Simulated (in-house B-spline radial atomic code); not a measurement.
The outermost shell (largest non-relativistic mean radius) with and without relativity; Dirac values are averaged over j. Computed with an all-electron radial atomic-structure program (B-spline basis): non-relativistic Hartree-Fock and Dirac-Hartree-Fock, averages of the configuration (point nuclei without relativity, finite nuclei with it).

```csv
ion,configuration,outermost shell,radius non-relativistic (bohr),radius Dirac (bohr),radius change (%),level non-relativistic (eV),level Dirac (eV),spin-orbit splitting (eV)
Ni5+,[Ar] 3d5,3d,0.78861,0.79094,0.29525,-106.153,-105.62,0.31868
Ge5+,[Ar] 3d9,3d,0.67721,0.67931,0.30999,-120.534,-119.8,0.68021
Nb5+,[Ar] 3d10 4s2 4p6,4p,1.2428,1.2342,-0.69621,-101.952,-102.44,2.4711
Sb5+,[Kr] 4d10,4d,0.99462,0.99982,0.52242,-101.299,-100.18,1.3705
Os5+,[Xe] 4f14 5d3,5d,1.462,1.4783,1.11,-70.675,-69.082,1.4008
Np5+,[Rn] 5f2,6p,1.718,1.6417,-4.4399,-76.892,-80.313,12.299
Am5+,[Rn] 5f4,6p,1.6648,1.5809,-5.0444,-79.477,-83.799,14.132
Bh5+,[Rn] 5f14 6d2,6d,1.7203,1.7571,2.1381,-62.408,-59.768,2.1419
```

Run times: 16 timed runs behind this took 0.04 to 1.9 s of wall time each (median 0.59 s), on one thread (processor not recorded).
